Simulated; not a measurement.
Reactions of CH6BFO2Si (`CBO[SiH](O)F`).

Calculated with an electronic-structure code (gas phase, PBE0-D4/def2-TZVP geometries, no zero-point term in ΔE). CBS: MP2 limit from def2 TZ/QZ plus the TZ coupled-cluster correction, frozen cores. This one scheme is used for every species, atoms too. DFT in def2-TZVPP. Open shells (•) are unrestricted, without spin–orbit coupling. Spin–orbit coupling would lower the free atoms: a little for B, C, F, O, Si. Elements past krypton have def2 core potentials. Bonds to Sb, Se are less sure, by a few kJ/mol each and by 10 to 20 or more in all where they break to atoms, as the def2 sets lack core-valence functions. Scalar relativity is left out up to krypton. Each species was taken in one conformer, which may not be the lowest.

```
                                                               reaction  CCSD(T)/CBS(def2) (kcal/mol)
                                       `CBO[SiH](O)F` → `B[Si](O)(F)OC`                          65.8
                      `CBO[SiH](O)F` → B• + C• + F• + 6 H• + 2 O• + Si•                        1184.2
                     `CBO[SiH](O)F` → `[CH2]` (triplet) + `BO[SiH](O)F`                         117.8
      `CBO[SiH](O)F` + `C=C(C)[SiH3]` → `C=C([SiH3])BC` + `CO[SiH](O)F`                          42.7
`CBO[SiH](O)F` + `F[SiH2]NC[SiH3]` → `CBNC[SiH3]` + `O[SiH](F)O[SiH2]F`                         -16.9
                                       `CBO[SiH](O)F` → `CO[SiH2]B(O)F`                             ?
                              `CBO[SiH](O)F` + H₂ → `BO[SiH](O)F` + CH₄                          -2.4
                        `CBO[SiH](O)F` + `NBN` → `CBNBN` + `O[SiH](O)F`                             ?
                `CBO[SiH](O)F` + `NC=[Se]` → `CBNC=[Se]` + `O[SiH](O)F`                           4.0
                `CBO[SiH](O)F` + stibine → `C[BH][SbH2]` + `O[SiH](O)F`                             ?
```

**Question.** Fill in the missing values. (Best estimate.)

**Answer.** The calculation gave: `CBO[SiH](O)F` → `CO[SiH2]B(O)F`: +59.6 kcal/mol; `CBO[SiH](O)F` + `NBN` → `CBNBN` + `O[SiH](O)F`: +2.8 kcal/mol; `CBO[SiH](O)F` + stibine → `C[BH][SbH2]` + `O[SiH](O)F`: +29.7 kcal/mol.

Largest T1 diagnostic: 0.017, for `CBNC=[Se]`.

Wall-clock times of runs on species here (2 to 15 atoms): PBE0-D4/def2-TZVPP single point (20 runs), 0.05 to 6 s each on 2 to 4 threads; PBE0-D4/def2-TZVP relaxation (20 runs), 0.15 to 75 s each on 2 to 4 threads; PBE0-D4/def2-TZVP vibrational analysis (14 runs), 0.15 s to 7.5 min each on 2 to 4 threads; CCSD(T)/def2-TZVPP single point (20 runs), 0.1 s to 6 min each on 2 to 4 threads, plus one NVIDIA H100 GPU for one of the runs. They ran on various AMD EPYC, Arm Neoverse and Intel Xeon processors (where recorded). Some hosts and some GPUs were shared, so the times are rough. The program was a development build.
